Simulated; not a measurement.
Reactions of CH5FN2Si (`N=C[SiH](N)F`).

Gas-phase electronic energies from the program, PBE0-D4/def2-TZVP geometries. CBS: MP2 limit from def2 TZ/QZ plus the TZ coupled-cluster correction, frozen cores. This one scheme is used for every species. def2 core potentials past Kr. For Ge, Sn outer-core shells are correlated without core-valence functions, which leaves a few kJ/mol of doubt a bond. Scalar relativity is left out up to krypton. One conformer a species, not always the lowest.

Order these by ΔE at CCSD(T)/CBS, lowest first. (An estimate is asked.)
A. `N=C[SiH](N)F` + `N[CH2][SnH3]` → `NC[SiH](N)F` + `N=[CH][SnH3]`
B. `N=C[SiH](N)F` + H₂O → `N[SiH](O)F` + `C=N`
C. `N=C[SiH](N)F` + `Cl[CH2][GeH3]` → `N=[CH][GeH2][CH2]Cl` + `N[SiH2]F`
D. `N=C[SiH](N)F` + `N[Si](O)(O)O` → `N[SiH](F)[Si](N)(O)O` + `N=CO`

B (-119.3 kJ/mol), A (-3.5 kJ/mol), C (+13.3 kJ/mol), D (+136.5 kJ/mol).

Largest T1 diagnostic: 0.014, for `N=CO`.

Wall times of runs on species here: PBE0-D4/def2-TZVP vibrational analysis (11 runs), 0.8 s to 3.4 min each. They ran on 2 to 4 threads of various AMD EPYC, Arm Neoverse and Intel Xeon processors (where recorded). Some shared hosts; development build.
